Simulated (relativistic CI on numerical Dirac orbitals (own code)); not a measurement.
**Ra⁸⁵⁺: computed level list**

These numbers are calculated, not measured: Dirac-Coulomb-Breit CI, KLI orbitals optimised for each configuration, QED by a radiative potential, unscaled Slater integrals (own radial code, finite nucleus).

Configuration list (outside the closed core 1s2): 2s, 2p, 3s, 3p, 3d, 4s, 4p, 4d, 4f, 5s, 5p, 5d, 5f, 5g, 6s, 6p, 6d. Levels of other configurations are missing.

The lowest level is 2s ²S1/2, with 100 % of that term; Hund's rules for 2s give ²S with J = 1/2, in agreement.

| No. | Configuration | Term | J | E (10³ cm⁻¹) | % | Next component (%) | Lifetime (s) |
| --- | --- | --- | --- | --- | --- | --- | --- |
| 1 | 2s | ²S | 1/2 | 0 | 100 |  |  |
| 2 | 2p | ²P° | 1/2 | 2124 | 100 |  | 6.36e-11 |
| 3 | 2p | ²P° | 3/2 | 29317 | 100 |  | 1.93e-14 |
| 4 | 3s | ²S | 1/2 | 135667 | 100 |  | 1.30e-15 |
| 5 | 3p | ²P° | 1/2 | 136223 | 100 |  | 5.89e-16 |
| 6 | 3p | ²P° | 3/2 | 144350 | 100 |  | 1.04e-15 |
| 7 | 3d | ²D | 3/2 | 144442 | 100 |  | 2.44e-16 |
| 8 | 3d | ²D | 5/2 | 146564 | 100 |  | 2.84e-16 |
| 9 | 4s | ²S | 1/2 | 181723 | 100 |  | 1.98e-15 |
| 10 | 4p | ²P° | 1/2 | 181944 | 100 |  | 1.03e-15 |
| 11 | 4p | ²P° | 3/2 | 185337 | 100 |  | 1.64e-15 |
| 12 | 4d | ²D | 3/2 | 185378 | 100 |  | 5.56e-16 |
| 13 | 4f | ²F° | 5/2 | 186280 | 100 |  | 1.23e-15 |
| 14 | 4d | ²D | 5/2 | 186280 | 100 |  | 6.55e-16 |
| 15 | 4f | ²F° | 7/2 | 186711 | 100 |  | 1.29e-15 |
| 16 | 5s | ²S | 1/2 | 202496 | 100 |  | 3.22e-15 |
| 17 | 5p | ²P° | 1/2 | 202605 | 100 |  | 1.78e-15 |
| 18 | 5p | ²P° | 3/2 | 204324 | 100 |  | 2.71e-15 |
| 19 | 5d | ²D | 3/2 | 204345 | 100 |  | 1.06e-15 |
| 20 | 5d | ²D | 5/2 | 204807 | 100 |  | 1.26e-15 |
| 21 | 5f | ²F° | 5/2 | 204807 | 100 |  | 2.34e-15 |
| 22 | 5g | ²G | 7/2 | 205028 | 100 |  | 4.12e-15 |
| 23 | 5f | ²F° | 7/2 | 205029 | 100 |  | 2.46e-15 |
| 24 | 5g | ²G | 9/2 | 205159 | 100 |  | 4.21e-15 |
| 25 | 6s | ²S | 1/2 | 213565 | 100 |  | 5.08e-15 |
| 26 | 6p | ²P° | 1/2 | 213626 | 100 |  | 2.89e-15 |
| 27 | 6p | ²P° | 3/2 | 214612 | 100 |  | 4.31e-15 |
| 28 | 6d | ²D | 3/2 | 214624 | 100 |  | 1.82e-15 |
| 29 | 6d | ²D | 5/2 | 214892 | 100 |  | 2.15e-15 |

Energies count from the lowest computed level; ° marks odd parity; lifetimes are radiative, by E1, M1, E2, M2 decay to levels of this space only.

The mean weight of the leading LS term, summed over parents, in these 29 levels is 100 %, and that of the leading jj configuration (from the same eigenvectors) 100 %.

At this charge energies of transitions that change n are usually good to better than 1 %, and those within a shell (Δn = 0) to a few per cent.

The run behind this took 1.4 s (wall time) on one thread (processor not recorded).
